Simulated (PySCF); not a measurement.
Isomers of C7H12Si2.

All values: PBE0/pcSseg-1 (PySCF) at GFN2-xTB geometries, gas phase, one conformer each.

(1) Rank by the lowest IAO charge on any atom, highest value first.
A. `[CH:1]#[C:2][Si@@:3]1([SiH3:4])[CH2:5][CH2:6][CH2:7][C:8]1=[CH2:9]` with C2–Si3–C5–C6 88°, Si3–C5–C6–C7 41°, C5–C6–C7–C8 -47°, C6–C7–C8–C9 -150°
B. `[SiH3:1][CH2:2][SiH2:3][c:4]1[cH:5][cH:6][cH:7][cH:8][cH:9]1` with Si1–C2–Si3–C4 -77°, C2–Si3–C4–C5 6°
C. `C[C@@H]1[SiH2]C=C1C#CC[SiH3]`

(2) Rank by LUMO energy, highest first.
A. `[CH:1]#[C:2][C@@H:3]1[SiH2:4][CH:5]=[C:6]1[CH2:7][CH2:8][SiH3:9]` with C5–C6–C7–C8 -87°, C6–C7–C8–Si9 -179°
B. `[SiH3:1][CH2:2][SiH2:3][c:4]1[cH:5][cH:6][cH:7][cH:8][cH:9]1` with Si1–C2–Si3–C4 -77°, C2–Si3–C4–C5 6°
C. `C[C@@H]1[SiH2]C=C1C#CC[SiH3]`

Answers

(1) A (-0.522 e), C (-0.546 e), B (-0.825 e).

(2) A (-0.31 eV), B (-0.58 eV), C (-0.90 eV).

All values together:

```
                        SMILES  μ (D)  HOMO (eV)  LUMO (eV)  lowest IAO charge (e)  highest IAO charge (e)  lowest Hirshfeld charge (e)  highest Hirshfeld charge (e)
     C#C[Si@@]1([SiH3])CCCC1=C   0.65      -7.37      -0.49             -0.522 (C)             +0.733 (Si)                   -0.158 (C)                   +0.312 (Si)
C#C[C@@H]1CC[Si@H]([SiH3])C1=C   0.62      -7.39      -0.56             -0.526 (C)             +0.575 (Si)                   -0.161 (C)                   +0.267 (Si)
         [SiH3]C[SiH2]c1ccccc1   0.65      -7.37      -0.58             -0.825 (C)             +0.757 (Si)                   -0.244 (C)                   +0.333 (Si)
  C[C@@H]1[SiH2]C=C1C#CC[SiH3]   1.27      -6.63      -0.90             -0.546 (C)             +0.730 (Si)                   -0.148 (C)                   +0.334 (Si)
  C#C[C@@H]1[SiH2]C=C1CC[SiH3]   0.76      -7.13      -0.31             -0.525 (C)             +0.768 (Si)                   -0.158 (C)                   +0.352 (Si)
```

Conformers: `[CH:1]#[C:2][Si@@:3]1([SiH3:4])[CH2:5][CH2:6][CH2:7][C:8]1=[CH2:9]` with C2–Si3–C5–C6 88°, Si3–C5–C6–C7 41°, C5–C6–C7–C8 -47°, C6–C7–C8–C9 -150°; `[CH:1]#[C:2][C@@H:3]1[CH2:4][CH2:5][Si@H:6]([SiH3:7])[C:8]1=[CH2:9]` with C2–C3–C4–C5 -71°, C3–C4–C5–Si6 -40°, C4–C5–Si6–Si7 136°, C5–Si6–C8–C9 -174°; `[SiH3:1][CH2:2][SiH2:3][c:4]1[cH:5][cH:6][cH:7][cH:8][cH:9]1` with Si1–C2–Si3–C4 -77°, C2–Si3–C4–C5 6°; `[CH:1]#[C:2][C@@H:3]1[SiH2:4][CH:5]=[C:6]1[CH2:7][CH2:8][SiH3:9]` with C5–C6–C7–C8 -87°, C6–C7–C8–Si9 -179°.

Cost: 5 timed runs behind this (PBE0/pcSseg-1 NMR shielding; inputs of 21 atoms) took 47 s to 1.7 min of wall time each (median 51 s), on one thread of various Arm Neoverse and Intel Xeon processors. The hosts were shared with other jobs, which can slow a run.
